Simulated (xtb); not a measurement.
xtb input:

```bash
xtb mol.xyz --gfn 2 --sp --chrg 1 --uhf 1
```
mol.xyz:
```
16

C      2.65482464     0.60617953    -0.46869820
C      1.45565457    -0.21464940    -0.00400056
C      0.13425509     0.50211657    -0.24165901
C     -1.09223806    -0.27319619     0.20229246
O     -1.01330587    -1.37383477     0.69692754
C     -2.42672820     0.40880534    -0.00796481
H      2.71042546     1.56197940     0.05852821
H      2.59713841     0.82325721    -1.53835334
H      3.59033933     0.07405965    -0.28890987
H      1.43588541    -1.17777545    -0.51803410
H      1.54791934    -0.44862058     1.05858876
H      0.00795939     0.74407910    -1.30409680
H      0.11909622     1.47198759     0.27046283
H     -2.56761132     0.64777003    -1.06495225
H     -2.45658009     1.35495021     0.53820845
H     -3.23273324    -0.23654398     0.33331869
```

**Question.** Which total energy does the run end on?

**Answer.** -19.35098 Eh (GFN2-xTB).
